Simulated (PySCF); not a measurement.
PySCF 2.14 output of an unrestricted MN15 calculation on a single atom or ion in ANO-RCC-VTZP, with the spin-free X2C one-electron Hamiltonian (Gaussian nucleus):

```
SCF conv_tol = 1e-09
number electrons alpha = 51  beta = 43
    H. S. Yu, X. He, S. L. Li, and D. G. Truhlar.,  Chem. Sci. 7, 5032-5051 (2016)
    H. S. Yu, X. He, S. L. Li, and D. G. Truhlar.,  Chem. Sci. 7, 5032-5051 (2016)
cycle= 1 E= -30418.4087456236  delta_E= -0.06  |g|= 0.197  |ddm|= 0.218
cycle= 2 E= -30418.4098198009  delta_E= -0.00107  |g|= 0.129  |ddm|= 0.0617
cycle= 3 E= -30418.4114028569  delta_E= -0.00158  |g|= 0.0306  |ddm|= 0.0393
cycle= 4 E= -30418.4115784313  delta_E= -0.000176  |g|= 0.00214  |ddm|= 0.0158
cycle= 5 E= -30418.4116104639  delta_E= -3.2e-05  |g|= 0.00133  |ddm|= 0.0164
cycle= 6 E= -30418.4116329624  delta_E= -2.25e-05  |g|= 0.00077  |ddm|= 0.0186
cycle= 7 E= -30418.411639919  delta_E= -6.96e-06  |g|= 0.000274  |ddm|= 0.015
cycle= 8 E= -30418.4116401423  delta_E= -2.23e-07  |g|= 3.9e-05  |ddm|= 0.00373
cycle= 9 E= -30418.4116401436  delta_E= -1.34e-09  |g|= 1.32e-05  |ddm|= 7.77e-05
cycle= 10 E= -30418.4116401437  delta_E= -1.02e-10  |g|= 1.22e-06  |ddm|= 5.22e-05
converged SCF energy = -30418.4116401437  <S^2> = 20.001468  2S+1 = 9.0003261
```

The run itself started from symmetry-adapted Hartree-Fock orbitals and held the occupation by maximum overlap, on a logarithmic radial grid, so the iterations belong to that start.

Task: Which element, charge and spin multiplicity is this?

Result: Am⁺ (americium, charge +1), multiplicity 9; the state was [Rn] 5f6 7s1 7p1, one real determinant (an excited configuration).

⟨L²⟩ = 14.10 against 20 for a pure G term, so this real determinant mixes terms. Spin-orbit coupling, absent here, splits the open shell strongly.
